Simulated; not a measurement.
C2H10BNO2 (SMILES CNC.OBO), singlet, at the geometry of the source list; CASSCF(6,4)/STO-3G.

Here is a job for the program.
Input:
```yaml
crystal:
  periodic: [false, false, false]
  atoms:
    - {symbol: B, position_ang: [0.03010000, -0.66290000, -1.17580000]}
    - {symbol: H, position_ang: [-0.58690000, -1.68220000, -1.16990000]}
    - {symbol: O, position_ang: [1.41690000, -0.87700000, -1.04980000]}
    - {symbol: H, position_ang: [1.92530000, -0.10420000, -1.29810000]}
    - {symbol: O, position_ang: [-0.40370000, 0.35330000, -2.10030000]}
    - {symbol: H, position_ang: [0.12760000, 0.34940000, -2.89320000]}
    - {symbol: C, position_ang: [0.26080000, 1.30410000, 0.61740000]}
    - {symbol: N, position_ang: [-0.51600000, 0.10820000, 0.32500000]}
    - {symbol: C, position_ang: [-0.54860000, -0.81060000, 1.45180000]}
    - {symbol: H, position_ang: [-0.12730000, 1.83500000, 1.49180000]}
    - {symbol: H, position_ang: [1.29160000, 1.00880000, 0.80810000]}
    - {symbol: H, position_ang: [0.22870000, 1.95960000, -0.25090000]}
    - {symbol: H, position_ang: [-1.45790000, 0.37850000, 0.05700000]}
    - {symbol: H, position_ang: [-0.90670000, -0.31980000, 2.36120000]}
    - {symbol: H, position_ang: [0.45970000, -1.18850000, 1.61260000]}
    - {symbol: H, position_ang: [-1.19350000, -1.65200000, 1.21300000]}
basis:
  gaussian:
    orbitals: STO-3G
hamiltonian:
  xc: hf
magnetization: {spin_polarized: false}
correlation: {active_space: {window: {electrons: 6, orbitals: 4}}}
```

It wrote (shortened):

```
Functional definition: HF
576 factors; integrals over basis functions are off by at most 6.2e-5 eV
mean field evaluation 1: about -8336.5068 eV, gradient 3.1e1 eV
mean field evaluation 2: about -8336.8688 eV, gradient 3.2e1 eV
mean field evaluation 4: about -8340.3347 eV, gradient 1.7e0 eV
mean field evaluation 8: about -8340.3439 eV, gradient 4.1e-2 eV
mean field -8340.34385824 eV, -306.5019835022 hartree, gradient 2.7e-6 eV, S^2 0.000000; 0 other end points of the search recorded, 0 dependent functions left out
reference -8340.34385824 eV, -306.5019835022 hartree; 25, 25 occupied and 15, 15 virtual orbitals, 576 factors
state -8340.77900232 eV, -306.5179747523 hartree
1 active orbitals were swapped for others, from the solution at -8340.57353437 eV, -306.5104239442 hartree to that at -8340.72919614 eV, -306.5161444088 hartree; typed "places" are swapped only where nearly empty or full, and so, without "given_window_search", are "orbital_numbers", "shells" and a window whose orbitals a file names under [Active]
2 active orbitals were swapped for others, from the solution at -8340.72919614 eV, -306.5161444088 hartree to that at -8340.77900232 eV, -306.5179747523 hartree; typed "places" are swapped only where nearly empty or full, and so, without "given_window_search", are "orbital_numbers", "shells" and a window whose orbitals a file names under [Active]
Total energy: -8340.77900232 eV, -306.5179747523 hartree
```
